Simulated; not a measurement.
Species: CAuClO, charge 0, multiplicity 1. SMILES: [O+]#[C-]->[Au][Cl]
Geometry: optimised at B3LYP-D3(BJ)/def2-TZVP.

Quantity: vertical ionisation energy (to the doublet state of charge +1; each state is the SCF solution reached for its spin), in eV. Conventions: valence correlation only, UHF/UKS for unpaired electrons, spin-orbit terms neglected. Frozen are the shells of the preceding noble gas and the d and f shells that filled before the atom's block. Elements after Kr use the def2 effective core potentials (scalar-relativistic). 

```
level               program  vertical ionisation energy (eV)
------------------  -------  -------------------------------
HF/def2-SVPD        unnamed                                ?
HF/def2-QZVPPD      unnamed                                ?
PBE/def2-TZVPD      unnamed                            10.45
B3LYP/def2-TZVPD    unnamed                            10.51
B2PLYP/def2-TZVPD   unnamed                            10.47
RI-MP2/def2-TZVPPD  unnamed                            10.58
```

### Question
Some entries are withheld; supply them.

### Answer

- HF/def2-SVPD, vertical ionisation energy (eV): 9.33
- HF/def2-QZVPPD, vertical ionisation energy (eV): 9.20
